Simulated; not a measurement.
**Nudged elastic band run: AlBFH5O**

input.yaml

```yaml
crystal:
  periodic: [false, false, false]
  atoms:
    - { symbol: B, position_ang: [0.177656, -0.306186, 0.182767] }
    - { symbol: H, position_ang: [-0.380464, 0.58674, 0.758092] }
    - { symbol: H, position_ang: [1.257656, -0.13645, -0.303472] }
    - { symbol: F, position_ang: [-0.761534, -0.807334, -0.990014] }
    - { symbol: O, position_ang: [0.129951, -1.612755, 0.973991] }
    - { symbol: Al, position_ang: [-0.828451, -2.531156, -0.385512] }
    - { symbol: H, position_ang: [0.087361, -3.461331, -1.276504] }
    - { symbol: H, position_ang: [-2.263063, -2.903449, 0.184602] }
    - { symbol: H, position_ang: [-0.370412, -1.49868, 1.793749] }
basis:
  gaussian: { orbitals: "6-31G*" }
hamiltonian:
  xc: pbe0
  dispersion: d4
neb:
  order_check: false
  images: 5
  f_tol: 0.05
  max_iterations: 51
  final_atoms:
    - { symbol: B, position_ang: [0.26307508, -0.27635128, -0.82464083] }
    - { symbol: H, position_ang: [-0.33375623, -0.37251872, 2.39637038] }
    - { symbol: H, position_ang: [1.05271851, 0.10298112, -1.64188516] }
    - { symbol: F, position_ang: [-0.17175974, 0.60372041, 0.08609828] }
    - { symbol: O, position_ang: [-0.18690523, -1.52884225, -0.79555071] }
    - { symbol: Al, position_ang: [-0.89309272, -3.05261041, -0.50974301] }
    - { symbol: H, position_ang: [-0.12272722, -4.03260139, 0.46879127] }
    - { symbol: H, position_ang: [-2.23236081, -3.38779034, -1.29286964] }
    - { symbol: H, position_ang: [-0.32649163, -0.72658814, 3.05112844] }
  initial_path:
    images:
      - { positions_ang: [[0.177656, -0.306186, 0.182767], [-0.380464, 0.58674, 0.758092], [1.257656, -0.13645, -0.303472], [-0.761534, -0.807334, -0.990014], [0.129951, -1.612755, 0.973991], [-0.828451, -2.531156, -0.385512], [0.087361, -3.461331, -1.276504], [-2.263063, -2.903449, 0.184602], [-0.370412, -1.49868, 1.793749]] }
      - { positions_ang: [[0.11459265, -0.2026387, 0.13136345], [-0.26390784, 0.3836978, 1.02812864], [1.18053223, -0.08297692, -0.38673365], [-0.88977016, -0.53628318, -0.87526513], [0.10928429, -1.61690268, 0.82948172], [-0.794151, -2.68487059, -0.34966758], [0.07119595, -3.75394026, -1.00621502], [-2.23712141, -2.88345531, -0.14615316], [-0.24195473, -1.29323116, 1.71275972]] }
      - { positions_ang: [[0.0515293, -0.09909141, 0.07995991], [-0.14735168, 0.18065559, 1.29816529], [1.10340847, -0.02950384, -0.4699953], [-1.01800631, -0.26523235, -0.76051627], [0.08861758, -1.62105036, 0.68497243], [-0.75985099, -2.83858518, -0.31382317], [0.05503091, -4.04654951, -0.73592603], [-2.21117982, -2.86346162, -0.47690831], [-0.11349745, -1.08778232, 1.63177044]] }
      - { positions_ang: [[-0.01153404, 0.00445589, 0.02855636], [-0.03079553, -0.02238661, 1.56820193], [1.0262847, 0.02396924, -0.55325695], [-1.14624247, 0.00581847, -0.6457674], [0.06795087, -1.62519804, 0.54046315], [-0.72555099, -2.99229977, -0.27797875], [0.03886586, -4.33915877, -0.46563705], [-2.18523822, -2.84346793, -0.80766347], [0.01495982, -0.88233348, 1.55078117]] }
      - { positions_ang: [[0.08000233, -0.0891465, -0.2558427], [-0.13178243, -0.13909731, 1.84425808], [1.03509597, 0.05030653, -0.91613302], [-0.82141489, 0.20511912, -0.40181217], [-0.01700116, -1.59307944, 0.0951252], [-0.78139824, -3.01240332, -0.35523351], [-0.0149985, -4.23697298, -0.15416094], [-2.20094575, -3.02490873, -0.96939886], [-0.09885733, -0.83041837, 2.05089692]] }
      - { positions_ang: [[0.1715387, -0.18274889, -0.54024177], [-0.23276933, -0.25580802, 2.12031423], [1.04390724, 0.07664383, -1.27900909], [-0.49658732, 0.40441976, -0.15785694], [-0.1019532, -1.56096085, -0.35021276], [-0.83724548, -3.03250687, -0.43248826], [-0.06886286, -4.13478718, 0.15731516], [-2.21665328, -3.20634954, -1.13113425], [-0.21267448, -0.77850325, 2.55101268]] }
      - { positions_ang: [[0.26307508, -0.27635128, -0.82464083], [-0.33375623, -0.37251872, 2.39637038], [1.05271851, 0.10298112, -1.64188516], [-0.17175974, 0.60372041, 0.08609828], [-0.18690523, -1.52884225, -0.79555071], [-0.89309272, -3.05261041, -0.50974301], [-0.12272722, -4.03260139, 0.46879127], [-2.23236081, -3.38779034, -1.29286964], [-0.32649163, -0.72658814, 3.05112844]] }
```

Command:

```bash
$ dft run input.yaml --threads 1 --pin off --max-ram 2048MiB --backend cpu --events-out ev --progress --plain --runs-dir out
```

Output, in part (warnings, iteration lines):

```
NEB end point (image 0): max|allowed force component| = 2.544e-2 eV/Å (the criterion of neb.relax_end_points is 1.000e-2)
WARN: NEB end point (image 6): max|allowed force component| = 1.133e-1 eV/Å (the criterion of neb.relax_end_points is 1.000e-2). That is over neb.f_tol: it is no minimum, so the barrier can be far off. Relax it first
NEB iter   1: max|band force component| = 4.996e1 eV/Å  barrier→ = 9.1423 eV  barrier← = 9.0017 eV  Δτ_max = 0.2000 Å  (165 SCF iters)
NEB iter   2: max|band force component| = 9.897e0 eV/Å  barrier→ = 2.6970 eV  barrier← = 2.5564 eV  Δτ_max = 0.1994 Å  (145 SCF iters)
NEB iter   3: max|band force component| = 5.994e0 eV/Å  barrier→ = 2.3332 eV  barrier← = 2.1926 eV  Δτ_max = 0.1994 Å  (139 SCF iters)
NEB iter   4: max|band force component| = 1.229e1 eV/Å  barrier→ = 2.1632 eV  barrier← = 2.0226 eV  Δτ_max = 0.1004 Å  (144 SCF iters)
NEB iter   5: max|band force component| = 2.277e0 eV/Å  barrier→ = 1.9082 eV  barrier← = 1.7676 eV  Δτ_max = 0.2000 Å  (126 SCF iters)
NEB iter   6: max|band force component| = 1.305e0 eV/Å  barrier→ = 1.9361 eV  barrier← = 1.7955 eV  Δτ_max = 0.2000 Å  (131 SCF iters)
NEB iter   7: max|band force component| = 1.793e0 eV/Å  barrier→ = 1.4651 eV  barrier← = 1.3245 eV  Δτ_max = 0.0917 Å  (137 SCF iters)
NEB iter   8: max|band force component| = 1.215e0 eV/Å  barrier→ = 1.3930 eV  barrier← = 1.2524 eV  Δτ_max = 0.0988 Å  (128 SCF iters)
NEB iter   9: max|band force component| = 4.938e-1 eV/Å  barrier→ = 1.3742 eV  barrier← = 1.2336 eV  CI = image 2  Δτ_max = 0.1959 Å  (128 SCF iters)
NEB iter  10: max|band force component| = 2.205e0 eV/Å  barrier→ = 1.6026 eV  barrier← = 1.4620 eV  CI = image 2  Δτ_max = 0.0990 Å  (132 SCF iters)
NEB iter  11: max|band force component| = 2.387e0 eV/Å  barrier→ = 1.6834 eV  barrier← = 1.5428 eV  CI = image 2  Δτ_max = 0.1976 Å  (132 SCF iters)
NEB iter  12: max|band force component| = 2.671e0 eV/Å  barrier→ = 1.7340 eV  barrier← = 1.5934 eV  CI = image 2  Δτ_max = 0.2000 Å  (133 SCF iters)
NEB iter  13: max|band force component| = 2.489e0 eV/Å  barrier→ = 1.7532 eV  barrier← = 1.6126 eV  CI = image 2  Δτ_max = 0.2000 Å  (135 SCF iters)
NEB iter  14: max|band force component| = 2.372e0 eV/Å  barrier→ = 1.7749 eV  barrier← = 1.6343 eV  CI = image 2  Δτ_max = 0.1984 Å  (133 SCF iters)
NEB iter  15: max|band force component| = 2.042e0 eV/Å  barrier→ = 1.7862 eV  barrier← = 1.6456 eV  CI = image 2  Δτ_max = 0.1996 Å  (134 SCF iters)
NEB iter  16: max|band force component| = 2.143e0 eV/Å  barrier→ = 1.8881 eV  barrier← = 1.7475 eV  CI = image 2  Δτ_max = 0.1990 Å  (132 SCF iters)
NEB iter  17: max|band force component| = 2.143e0 eV/Å  barrier→ = 2.0726 eV  barrier← = 1.9320 eV  CI = image 2  Δτ_max = 0.1989 Å  (133 SCF iters)
NEB iter  18: max|band force component| = 2.471e0 eV/Å  barrier→ = 2.4815 eV  barrier← = 2.3409 eV  CI = image 2  Δτ_max = 0.2000 Å  (134 SCF iters)
NEB iter  19: max|band force component| = 2.316e0 eV/Å  barrier→ = 2.7735 eV  barrier← = 2.6329 eV  CI = image 2  Δτ_max = 0.2000 Å  (135 SCF iters)
NEB iter  20: max|band force component| = 3.613e0 eV/Å  barrier→ = 3.0968 eV  barrier← = 2.9562 eV  CI = image 2  Δτ_max = 0.1054 Å  (145 SCF iters)
NEB iter  21: max|band force component| = 4.157e0 eV/Å  barrier→ = 3.1484 eV  barrier← = 3.0078 eV  CI = image 2  Δτ_max = 0.1005 Å  (126 SCF iters)
NEB iter  22: max|band force component| = 4.366e0 eV/Å  barrier→ = 2.7234 eV  barrier← = 2.5828 eV  CI = image 2  Δτ_max = 0.1007 Å  (133 SCF iters)
NEB iter  23: max|band force component| = 4.161e0 eV/Å  barrier→ = 2.2038 eV  barrier← = 2.0632 eV  CI = image 2  Δτ_max = 0.2000 Å  (133 SCF iters)
NEB iter  24: max|band force component| = 2.339e0 eV/Å  barrier→ = 1.3371 eV  barrier← = 1.1965 eV  CI = image 2  Δτ_max = 0.2000 Å  (133 SCF iters)
NEB iter  25: max|band force component| = 6.380e0 eV/Å  barrier→ = 1.7473 eV  barrier← = 1.6067 eV  CI = image 1  Δτ_max = 0.1018 Å  (133 SCF iters)
NEB iter  26: max|band force component| = 6.100e0 eV/Å  barrier→ = 1.5636 eV  barrier← = 1.4230 eV  CI = image 1  Δτ_max = 0.2000 Å  (135 SCF iters)
NEB iter  27: max|band force component| = 2.495e0 eV/Å  barrier→ = 1.8075 eV  barrier← = 1.6669 eV  CI = image 2  Δτ_max = 0.1891 Å  (147 SCF iters)
NEB iter  28: max|band force component| = 6.645e0 eV/Å  barrier→ = 2.3833 eV  barrier← = 2.2427 eV  CI = image 1  Δτ_max = 0.0995 Å  (139 SCF iters)
NEB iter  29: max|band force component| = 5.137e0 eV/Å  barrier→ = 2.1599 eV  barrier← = 2.0193 eV  CI = image 1  Δτ_max = 0.2000 Å  (132 SCF iters)
NEB iter  30: max|band force component| = 4.209e0 eV/Å  barrier→ = 2.7048 eV  barrier← = 2.5642 eV  CI = image 2  Δτ_max = 0.1941 Å  (136 SCF iters)
NEB iter  31: max|band force component| = 3.472e0 eV/Å  barrier→ = 2.6861 eV  barrier← = 2.5455 eV  CI = image 2  Δτ_max = 0.1917 Å  (135 SCF iters)
NEB iter  32: max|band force component| = 3.549e0 eV/Å  barrier→ = 2.8089 eV  barrier← = 2.6683 eV  CI = image 1  Δτ_max = 0.2000 Å  (136 SCF iters)
NEB iter  33: max|band force component| = 4.464e0 eV/Å  barrier→ = 3.1453 eV  barrier← = 3.0047 eV  CI = image 2  Δτ_max = 0.2000 Å  (145 SCF iters)
NEB iter  34: max|band force component| = 3.489e0 eV/Å  barrier→ = 2.4801 eV  barrier← = 2.3395 eV  CI = image 1  Δτ_max = 0.1025 Å  (135 SCF iters)
NEB iter  35: max|band force component| = 3.437e0 eV/Å  barrier→ = 2.3738 eV  barrier← = 2.2332 eV  CI = image 1  Δτ_max = 0.2000 Å  (127 SCF iters)
NEB iter  36: max|band force component| = 5.533e0 eV/Å  barrier→ = 2.1503 eV  barrier← = 2.0097 eV  CI = image 2  Δτ_max = 0.1006 Å  (136 SCF iters)
NEB iter  37: max|band force component| = 3.465e0 eV/Å  barrier→ = 2.4282 eV  barrier← = 2.2876 eV  CI = image 1  Δτ_max = 0.2000 Å  (132 SCF iters)
NEB iter  38: max|band force component| = 3.021e0 eV/Å  barrier→ = 2.2548 eV  barrier← = 2.1142 eV  CI = image 1  Δτ_max = 0.2000 Å  (129 SCF iters)
NEB iter  39: max|band force component| = 1.899e0 eV/Å  barrier→ = 2.0535 eV  barrier← = 1.9129 eV  CI = image 1  Δτ_max = 0.2000 Å  (131 SCF iters)
NEB iter  40: max|band force component| = 1.718e0 eV/Å  barrier→ = 1.5156 eV  barrier← = 1.3750 eV  CI = image 1  Δτ_max = 0.2000 Å  (135 SCF iters)
NEB iter  41: max|band force component| = 1.410e0 eV/Å  barrier→ = 1.1142 eV  barrier← = 0.9736 eV  CI = image 1  Δτ_max = 0.2000 Å  (135 SCF iters)
NEB iter  42: max|band force component| = 1.679e0 eV/Å  barrier→ = 1.0718 eV  barrier← = 0.9312 eV  CI = image 1  Δτ_max = 0.1009 Å  (137 SCF iters)
NEB iter  43: max|band force component| = 1.030e0 eV/Å  barrier→ = 1.0632 eV  barrier← = 0.9226 eV  CI = image 1  Δτ_max = 0.1006 Å  (129 SCF iters)
NEB iter  44: max|band force component| = 5.900e-1 eV/Å  barrier→ = 1.0508 eV  barrier← = 0.9102 eV  CI = image 1  Δτ_max = 0.1002 Å  (130 SCF iters)
NEB iter  45: max|band force component| = 3.742e-1 eV/Å  barrier→ = 1.0359 eV  barrier← = 0.8953 eV  CI = image 1  Δτ_max = 0.1003 Å  (129 SCF iters)
NEB iter  46: max|band force component| = 3.601e-1 eV/Å  barrier→ = 1.0253 eV  barrier← = 0.8847 eV  CI = image 1  Δτ_max = 0.1005 Å  (130 SCF iters)
NEB iter  47: max|band force component| = 2.758e-1 eV/Å  barrier→ = 1.0215 eV  barrier← = 0.8809 eV  CI = image 1  Δτ_max = 0.1004 Å  (128 SCF iters)
NEB iter  48: max|band force component| = 1.444e-1 eV/Å  barrier→ = 1.0172 eV  barrier← = 0.8766 eV  CI = image 1  Δτ_max = 0.1000 Å  (129 SCF iters)
NEB iter  49: max|band force component| = 2.210e-1 eV/Å  barrier→ = 1.0146 eV  barrier← = 0.8740 eV  CI = image 1  Δτ_max = 0.0500 Å  (131 SCF iters)
NEB iter  50: max|band force component| = 6.309e-1 eV/Å  barrier→ = 1.0144 eV  barrier← = 0.8738 eV  CI = image 1  Δτ_max = 0.0250 Å  (131 SCF iters)
NEB iter  51: max|band force component| = 1.969e-1 eV/Å  barrier→ = 1.0144 eV  barrier← = 0.8738 eV  CI = image 1  Δτ_max = 0.0502 Å  (133 SCF iters)
Error: NEB band did not converge after 51 iterations: max|band force component| = 1.97e-1 eV/Å (threshold 5.0e-2); raise `neb.max_iterations` in a new run, which can start from the last band evaluated (`neb.initial_path`, with `crystal.atoms` and `neb.final_atoms` set to its first and last images), …
```

The run ended unconverged. The band didn't meet its force threshold, so its energies are provisional: the largest band force was still 0.20 eV/Å, and over the last iterations the top stayed at 1.01 eV. Neighbouring images lie up to 3.1 Å apart, so the band is torn or far too coarse. The end points aren't both relaxed to the band's threshold either. Inner images lie below an end point, which means an intermediate or an end that isn't the lowest structure nearby. The orbitals stay closed-shell, which can raise the energy where a bond breaks towards radicals; this wasn't checked here.

Final band (atoms are numbered from 1 in the order of the input):

```json
{"image": "0", "path coordinate (Å)": "0.00", "energy (eV)": "0.00", "B1–H2 (Å)": "1.20", "F4–Al6 (Å)": "1.83", "O5–H9 (Å)": "0.97"}
{"image": "1", "path coordinate (Å)": "3.08", "energy (eV)": "1.01", "B1–H2 (Å)": "1.20", "F4–Al6 (Å)": "1.93", "O5–H9 (Å)": "0.96"}
{"image": "2", "path coordinate (Å)": "5.04", "energy (eV)": "0.02", "B1–H2 (Å)": "1.20", "F4–Al6 (Å)": "1.83", "O5–H9 (Å)": "0.97"}
{"image": "3", "path coordinate (Å)": "7.01", "energy (eV)": "0.73", "B1–H2 (Å)": "1.97", "F4–Al6 (Å)": "1.97", "O5–H9 (Å)": "2.12"}
{"image": "4", "path coordinate (Å)": "8.98", "energy (eV)": "0.13", "B1–H2 (Å)": "3.46", "F4–Al6 (Å)": "2.23", "O5–H9 (Å)": "3.10"}
{"image": "5", "path coordinate (Å)": "10.98", "energy (eV)": "0.16", "B1–H2 (Å)": "2.99", "F4–Al6 (Å)": "3.70", "O5–H9 (Å)": "3.83"}
{"image": "6", "path coordinate (Å)": "12.99", "energy (eV)": "0.14", "B1–H2 (Å)": "3.28", "F4–Al6 (Å)": "3.77", "O5–H9 (Å)": "3.93"}
```

Run time: 16 min on 1 thread of Intel(R) Xeon(R) Platinum 8259CL CPU @ 2.50GHz (Skylake/Cascade Lake) (shared host), peak memory 0.18 GiB.
